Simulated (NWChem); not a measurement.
|  | SMILES | formula | geometry optimised at |
|---|---|---|---|
| A | C[S][Be][Br] | CH3BeBrS | PBE0/def2-SVP |
| B | [Be]([S]C)[I] | CH3BeIS | PBE0/def2-SVP |
| C | C[S][Be][F] | CH3BeFS | PBE0/def2-SVP |
| D | [SiH2](Cl)Cl | SiH2Cl2 | PBE0/def2-SVP |

Rank by vertical ionisation energy (ΔSCF), lowest first, as NWChem gives it at PBE/def2-SVP; def2 core potentials past Kr. Flexible species stand in one conformer each, which need not be the lowest.

B (8.85 eV), A (9.15 eV), C (9.50 eV), D (10.71 eV)
